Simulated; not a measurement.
A set of 12 reactions (redistribution), with CCSD(T)/CBS values in kJ/mol:

```tsv
reaction	ΔE
`C=NB(F)Cl` + `CO[SiH](O)F` → `COB(F)Cl` + `C=N[SiH](O)F`	-0.6
`O[Si](O)(O)[O][Al]([F])[Cl]` + `[CH3][In]([F])[SiH3]` → `[F][Al]([SiH3])[Cl]` + `[CH3][In]([F])[O][Si](O)(O)O`	91.8
`[SiH3][SiH2][GaH2]` + `[SiH3][O][SbH2]` → `[GaH2][O][SbH2]` + `[SiH3][SiH2][SiH3]`	34.4
`N[SiH](F)P` + `N[SiH2]O[SiH](N)O` → `N[Si@H](F)O[Si@@H](N)O` + `N[SiH2]P`	-4.5
`[Cl][Ga]([Cl])[SeH]` + `CC(F)[TeH]` → `CC([SeH])[TeH]` + `[F][Ga]([Cl])[Cl]`	-11.2
`O[SiH]1BO1` + `BC[SiH2]S` → `S[SiH]1BO1` + `BC[SiH2]O`	2.4
`C[Si]O` + `[OH][In]([SH])[Cl]` → `C[Si]Cl` + `[OH][In]([OH])[SH]`	86.7
`C[SiH2][CH2][AlH2]` + `N[SiH2][S][GeH2][NH2]` → `C[SiH](N)[CH2][AlH2]` + `N[SiH2][S][GeH3]`	-35.8
`C[O][Sn]([F])([F])[F]` + `C[O][Zn][OH]` → `C[O][Sn]([OH])([F])[F]` + `C[O][Zn][F]`	-13.0
`C[SiH2]SP` + `BN(C)C` → `BN(C)[SiH2]C` + `CSP`	10.7
`CO[SiH](F)S[SiH2]F` + `F[CH]([SiH3])[SnH3]` → `CO[SiH2]S[SiH2]F` + `F[SiH2][CH](F)[SnH3]`	22.6
`[Cl][Sn]([Cl])([Cl])[Br]` + `N[SiH]` → `[NH2][Sn]([Cl])([Cl])[Cl]` + `[SiH]Br`	76.6
```

Calculated with an electronic-structure code (gas phase, PBE0-D4/def2-TZVP geometries, no zero-point term in ΔE). CBS: MP2 limit from def2 TZ/QZ plus the TZ coupled-cluster correction, frozen cores. This one scheme is used for every species. Functionals use def2-TZVPP. B3LYP here is the variant with VWN-RPA as its local correlation; programs differ in this. def2 core potentials past Kr. For Br, Ga, Ge, In, Sb, Se, Sn, Te outer-core shells are correlated without core-valence functions, which leaves a few kJ/mol of doubt a bond. Scalar relativity is left out up to krypton. One conformer a species, not always the lowest. Close contacts that the SMILES don't draw, and that count in the energies: O···In 2.38 Å in `[CH3][In]([F])[O][Si](O)(O)O`.

Give the mean, mean absolute and largest difference (level minus CCSD(T)/CBS, kJ/mol) for: PBE-D4, r2SCAN-D4, B3LYP-D4, ωB97X-V, ωB97M-V, PBE0, B3LYP, MP2/def2-TZVPP, SCS-MP2/def2-TZVPP, CCSD/def2-TZVPP, CCSD(T)/def2-TZVPP, HF/def2-QZVPP, SCS-MP2/def2-QZVPP, HF/CBS(def2). (Best estimate.)

Computed: 
```
             level  mean  mean absolute  largest
            PBE-D4   2.2            5.3     14.7
         r2SCAN-D4   3.1            4.0     13.9
          B3LYP-D4   4.1            4.5     19.6
           ωB97X-V   1.6            2.3      7.6
           ωB97M-V   2.6            2.7      8.6
              PBE0   3.4            4.0     17.2
             B3LYP   4.4            5.6     23.7
    MP2/def2-TZVPP   0.2            3.7    -16.7
SCS-MP2/def2-TZVPP   0.5            3.6    -12.6
   CCSD/def2-TZVPP   1.4            2.6     12.5
CCSD(T)/def2-TZVPP   0.5            2.3      5.6
     HF/def2-QZVPP   5.1           10.4     36.7
SCS-MP2/def2-QZVPP   0.0            3.1    -13.0
      HF/CBS(def2)   5.1           10.5     36.9
```

The largest T1 diagnostic in the set is 0.017, for `C[O][Zn][F]` (customary mark 0.02).

CCSD(T)/CBS is a level of theory with its own doubt, and the functionals carry their triple-zeta basis error, so these figures describe this set and don't rank the functionals.

Wall-clock times of runs on species here (3 to 15 atoms): PBE-D4/def2-TZVPP single point (48 runs), 1 to 13 s each on 2 to 4 threads, plus one NVIDIA H100 GPU for 6 of the runs; B3LYP-D4/def2-TZVPP single point (48 runs), 1 to 22 s each on 2 to 4 threads, plus one NVIDIA H100 GPU for 6 of the runs; wB97X-V/def2-TZVPP single point (48 runs), 2.4 s to 1.7 min each on 2 to 4 threads, plus one NVIDIA H100 GPU for 6 of the runs; CCSD(T)/def2-QZVPP single point (5 runs), 4.2 to 30 s each on 2 threads, plus one NVIDIA H100 GPU for 3 of the runs; PBE0-D4/def2-TZVP relaxation (48 runs), 7 s to 6.6 min each on 2 to 4 threads, plus one NVIDIA H100 GPU for 9 of the runs; PBE0-D4/def2-TZVP vibrational analysis (39 runs), 13 s to 8.9 min each on 2 to 4 threads, plus one NVIDIA H100 GPU for 3 of the runs. They ran on various AMD EPYC, Arm Neoverse and Intel Xeon processors (where recorded). Some hosts and some GPUs were shared, so the times are rough. The program was a development build.
